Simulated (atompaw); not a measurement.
# At (Z = 85): one change to a PAW (atompaw) potential, before and after

- Element: astatine (At)
- Generator: atompaw 4.2.0.5
- Type: PAW
- Functional: PBE
- Relativity: scalar-relativistic
- Frozen core: [Xe] 4f14
- Valence charge: 17
- Reference configuration: 5d10 6s2 6p5
- Partial waves: 6s (bound): rc 0.90 bohr; 6s channel at 0.4 Ry: rc 0.90 bohr; 6p (bound): rc 2.45 bohr; 6p channel at 4.8 Ry: rc 2.45 bohr; 5d (bound): rc 2.45 bohr; 5d channel at -2.55 Ry: rc 2.45 bohr; 5f channel at 0.3 Ry: rc 1.90 bohr; 5f channel at 2.9 Ry: rc 1.90 bohr
- Local potential: bessel scheme, radius 2.20 bohr
- Core correction: smooth core density matched at 1.85 bohr
- Augmentation charge: besselshape compensation charge, radius 2.30 bohr; PAW radius 2.45 bohr; waves and projectors: custom polynom2 7 10 vanderbiltortho

All-electron outer shells of the reference configuration (PBE, scalar-relativistic, ld1.x):

```
shell  level (eV)  outermost node (bohr)  outermost maximum (bohr)
   5s     -186.52                   0.43                      0.74
   5p     -116.83                   0.46                      0.82
   5d      -39.62                   0.49                      0.97
   6s      -19.37                   0.93                      1.70
   6p       -6.67                   1.07                      2.19
```

Change: augmentation besselshape compensation charge, radius 2.30 bohr; PAW radius 2.45 bohr; waves and projectors: custom rrkj vanderbiltortho.

Cutoffs: the cutoffs (Ry, on a coarse ladder) from which the occupation-weighted sum of valence levels, in a spherical-Bessel basis at the reference potential, stays within 10 and 1 mRy of its value at 400 Ry; they do not see the model core or the augmentation charge, which bear on the density cutoff.

**Question.** What does the change do?

**Answer.** The potential gets harder (50 Ry and 90 Ry → 70 Ry and 90 Ry); both files keep a bound ghost (s).

```tsv
quantity	base	changed
cutoff, loose	50 Ry	70 Ry
cutoff, tight	90 Ry	90 Ry
loose cutoff by channel (10 mRy a level)	s 30 Ry, p 10 Ry, d 18 Ry	s 55 Ry, p 6 Ry, d 12 Ry
bound ghosts	s	s
s: phases at 2.45 bohr within 0.05 rad from the reference energy up to (Ry; the scan ends near 5)	to the end of the scan	to the end of the scan
p: phases at 2.45 bohr within 0.05 rad from the reference energy up to (Ry; the scan ends near 5)	to the end of the scan	to the end of the scan
d: phases at 2.45 bohr within 0.05 rad from the reference energy up to (Ry; the scan ends near 5)	0.6	0.6
f: phases at 2.45 bohr within 0.05 rad from the reference energy up to (Ry; the scan ends near 5)	4.8	to the end of the scan
lowest overlap eigenvalue by channel	s 0.62, p 0.82, d 0.95, f 0.97	s 0.69, p 0.70, d 0.04, f 0.96
```

Base: The 6s radius (0.90 bohr) lies inside the outermost node of the all-electron wave (0.93 bohr), which a nodeless pseudo-wave cannot match soundly. Changed file: The 6s radius (0.90 bohr) lies inside the outermost node of the all-electron wave (0.93 bohr), which a nodeless pseudo-wave cannot match soundly. A true bound ghost makes a file unfit for plane-wave use even where its test errors are small: the radial tests pick states by their node count and pass the ghost by. The cutoffs see the waves, projectors and local potential, not the compensation charge or the core.

Run times: of two timed runs behind this, the shorter needed 16 s of wall time and the longer 17 s, on one thread (processor not recorded).
